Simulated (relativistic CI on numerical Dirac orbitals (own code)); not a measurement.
## Forbidden lines of Lr LXXX

Calculated at this level of theory: Dirac-Coulomb-Breit CI, orbitals from a KLI potential per configuration, model QED, unscaled Slater integrals (own radial code, finite nucleus).

Configuration list (outside the closed core [Ne]): 3s²3p⁶3d⁶, 3s²3p⁵3d⁷, 3s²3p⁴3d⁸, 3s3p⁶3d⁷, 3p⁶3d⁸, 3s3p⁵3d⁸, 3s²3p⁶3d⁵4s, 3s²3p⁶3d⁵4p, 3s²3p⁴3d⁷4s, 3s²3p⁶3d⁵4d, 3s²3p⁵3d⁶4s, 3s²3p⁶3d⁵4f, 3s²3p⁴3d⁷4p, 3s²3p⁴3d⁷4d, 3s²3p⁵3d⁶4p, 3s²3p⁶3d⁴4s², 3s3p⁵3d⁷4s, 3s²3p⁶3d⁴4s4p, 3s²3p⁶3d⁵5s, 3s3p⁶3d⁶4s, 3s²3p⁵3d⁵4s², 3s²3p⁶3d⁵5p, 3p⁶3d⁷4s, 3s3p⁶3d⁶4p, 3s²3p⁶3d⁵5f, 3p⁶3d⁷4p, 3s3p⁶3d⁵4s², 3p⁶3d⁷4d. Levels of other configurations are missing.

| λ vac (Å) | Lower | Upper | Type | A (s⁻¹) | log gf |
| --- | --- | --- | --- | --- | --- |
| 33.030 | 3s²3p⁶3d⁶ ³F4 [1] | 3s²3p⁶3d⁶ ³F3 [13] | M1 | 3.27e+07 | -4.43 |
| 34.299 | 3s²3p⁶3d⁶ ³P2 [2] | 3s²3p⁶3d⁶ ³F3 [13] | M1 | 4.79e+07 | -4.23 |
| 34.468 | 3s²3p⁶3d⁶ ⁵D3 [19] | 3s²3p⁶3d⁶ ³F3 [45] | M1 | 2.52e+08 | -3.50 |
| 34.839 | 3s²3p⁶3d⁶ ⁵D3 [19] | 3s²3p⁶3d⁶ ¹D2 [44] | M1 | 2.63e+08 | -3.62 |
| 35.354 | 3s²3p⁶3d⁶ ³H4 [18] | 3s²3p⁶3d⁶ ¹G4 [43] | M1 | 3.94e+08 | -3.18 |
| 35.437 | 3s²3p⁶3d⁶ ⁵D1 [7] | 3s²3p⁶3d⁶ ³D1 [23] | M1 | 1.78e+08 | -4.00 |
| 35.446 | 3s²3p⁶3d⁶ ³F4 [1] | 3s²3p⁶3d⁶ ³D3 [10] | M1 | 7.94e+07 | -3.98 |
| 35.478 | 3s²3p⁶3d⁶ ³G5 [8] | 3s²3p⁶3d⁶ ¹G4 [24] | M1 | 1.91e+08 | -3.49 |
| 35.938 | 3s²3p⁶3d⁶ ³H5 [20] | 3s²3p⁶3d⁶ ¹G4 [43] | M1 | 2.45e+08 | -3.37 |
| 36.080 | 3s²3p⁶3d⁶ ⁵D4 [4] | 3s²3p⁶3d⁶ ⁵D3 [19] | M1 | 1.98e+08 | -3.57 |
| 36.159 | 3s²3p⁶3d⁶ ¹G4 [12] | 3s²3p⁶3d⁶ ³F4 [27] | M1 | 1.14e+08 | -3.70 |
| 36.163 | 3s²3p⁶3d⁶ ⁵D3 [5] | 3s²3p⁶3d⁶ ⁵D3 [19] | M1 | 2.48e+08 | -3.47 |
| 36.343 | 3s²3p⁶3d⁶ ⁵D2 [16] | 3s²3p⁶3d⁶ ³P1 [42] | M1 | 9.18e+08 | -3.26 |
| 36.425 | 3s²3p⁶3d⁶ ³D1 [23] | 3s²3p⁶3d⁶ ¹D2 [44] | M1 | 2.07e+08 | -3.69 |
| 36.451 | 3s²3p⁶3d⁶ ³F2 [9] | 3s²3p⁶3d⁶ ³F2 [25] | M1 | 1.64e+08 | -3.79 |
| 36.515 | 3s²3p⁶3d⁶ ³F3 [13] | 3s²3p⁶3d⁶ ³F4 [27] | M1 | 1.46e+08 | -3.58 |
| 36.647 | 3s²3p⁶3d⁶ ⁵D4 [4] | 3s²3p⁶3d⁶ ³H4 [18] | M1 | 4.87e+08 | -3.05 |
| 36.670 | 3s²3p⁶3d⁶ ³D3 [10] | 3s²3p⁶3d⁶ ³F2 [25] | M1 | 9.81e+07 | -4.01 |
| 36.716 | 3s²3p⁶3d⁶ ³H6 [6] | 3s²3p⁶3d⁶ ¹I6 [21] | M1 | 1.45e+08 | -3.42 |
| 36.758 | 3s²3p⁶3d⁶ ⁵D0 [17] | 3s²3p⁶3d⁶ ³P1 [42] | M1 | 2.55e+08 | -3.81 |
| 36.865 | 3s²3p⁶3d⁶ ³G5 [8] | 3s²3p⁶3d⁶ ¹I6 [21] | M1 | 6.07e+07 | -3.79 |
| 36.911 | 3s²3p⁶3d⁶ ³P2 [2] | 3s²3p⁶3d⁶ ³D3 [10] | M1 | 3.66e+07 | -4.28 |
| 37.032 | 3s²3p⁶3d⁶ ³H6 [6] | 3s²3p⁶3d⁶ ³H5 [20] | M1 | 1.99e+08 | -3.35 |
| 37.083 | 3s²3p⁶3d⁶ ³F4 [1] | 3s²3p⁶3d⁶ ³G5 [8] | M1 | 7.69e+07 | -3.76 |
| 37.118 | 3s²3p⁶3d⁶ ³D3 [10] | 3s²3p⁶3d⁶ ¹G4 [24] | M1 | 4.87e+07 | -4.04 |
| 37.137 | 3s²3p⁶3d⁶ ³P2 [2] | 3s²3p⁶3d⁶ ³F2 [9] | M1 | 2.22e+08 | -3.64 |
| 37.184 | 3s²3p⁶3d⁶ ³G5 [8] | 3s²3p⁶3d⁶ ³H5 [20] | M1 | 9.88e+07 | -3.65 |
| 37.227 | 3s²3p⁶3d⁶ ³F2 [9] | 3s²3p⁶3d⁶ ³F3 [22] | M1 | 1.05e+08 | -3.82 |
| 37.331 | 3s²3p⁶3d⁶ ³F3 [13] | 3s²3p⁶3d⁶ ³F2 [26] | M1 | 1.70e+08 | -3.75 |
| 37.348 | 3s²3p⁶3d⁶ ³F3 [22] | 3s²3p⁶3d⁶ ¹G4 [43] | M1 | 1.24e+08 | -3.63 |
| 37.408 | 3s²3p⁶3d⁶ ⁵D3 [5] | 3s²3p⁶3d⁶ ⁵D2 [16] | M1 | 5.99e+08 | -3.20 |
| 37.455 | 3s²3p⁶3d⁶ ¹D2 [15] | 3s²3p⁶3d⁶ ³F2 [26] | M1 | 1.82e+08 | -3.72 |
| 37.456 | 3s²3p⁶3d⁶ ³D3 [10] | 3s²3p⁶3d⁶ ³F3 [22] | M1 | 1.68e+08 | -3.61 |
| 37.669 | 3s²3p⁶3d⁶ ³P0 [3] | 3s²3p⁶3d⁶ ³P1 [14] | M1 | 1.70e+08 | -3.97 |
| 37.831 | 3s²3p⁶3d⁶ ³G5 [8] | 3s²3p⁶3d⁶ ³H4 [18] | M1 | 8.99e+07 | -3.76 |
| 37.936 | 3s²3p⁶3d⁶ ⁵D1 [7] | 3s²3p⁶3d⁶ ⁵D0 [17] | M1 | 8.91e+08 | -3.72 |
| 38.203 | 3s²3p⁶3d⁶ ³F4 [1] | 3s²3p⁶3d⁶ ⁵D3 [5] | M1 | 3.16e+08 | -3.31 |
| 38.297 | 3s²3p⁶3d⁶ ³F4 [1] | 3s²3p⁶3d⁶ ⁵D4 [4] | M1 | 3.65e+08 | -3.14 |
| 38.388 | 3s²3p⁶3d⁶ ⁵D1 [7] | 3s²3p⁶3d⁶ ⁵D2 [16] | M1 | 1.95e+08 | -3.67 |
| 38.788 | 3s²3p⁶3d⁶ ³F2 [9] | 3s²3p⁶3d⁶ ⁵D3 [19] | M1 | 9.26e+07 | -3.83 |
| 38.794 | 3s²3p⁶3d⁶ ³F2 [26] | 3s²3p⁶3d⁶ ³F3 [45] | M1 | 1.49e+08 | -3.63 |
| 38.852 | 3s²3p⁶3d⁶ ³P2 [2] | 3s²3p⁶3d⁶ ⁵D1 [7] | M1 | 4.29e+08 | -3.54 |
| 39.910 | 3s²3p⁶3d⁶ ³P2 [2] | 3s²3p⁶3d⁶ ⁵D3 [5] | M1 | 1.14e+08 | -3.72 |
| 40.154 | 3s²3p⁶3d⁶ ¹G4 [12] | 3s²3p⁶3d⁶ ³F3 [22] | M1 | 1.03e+08 | -3.76 |
| 41.922 | 3s²3p⁶3d⁶ ¹G4 [12] | 3s²3p⁶3d⁶ ³H5 [20] | M1 | 5.94e+07 | -3.76 |

Terms are leading LS components. Brackets give the number of a level in order of energy, since labels repeat. The list gives strong lines, with weight on those to low levels, among the lowest 400 of 9786 levels, so that lines to higher ones, which can be the strongest, are missing. Levels whose partners in the same complex of configurations lie outside the list can be far off, and so can their lines. Rates are taken at the computed energies, electric ones in the length gauge.

At this charge energies of transitions that change n are usually good to better than 1 %, and those within a shell (Δn = 0) to a few per cent.

LS names give the leading component of a level, which can be under half, so a name can repeat, a term be missing and a line seem to break the LS rules.

Cost: the calculation behind this took 11 s of wall time on one thread (processor not recorded).
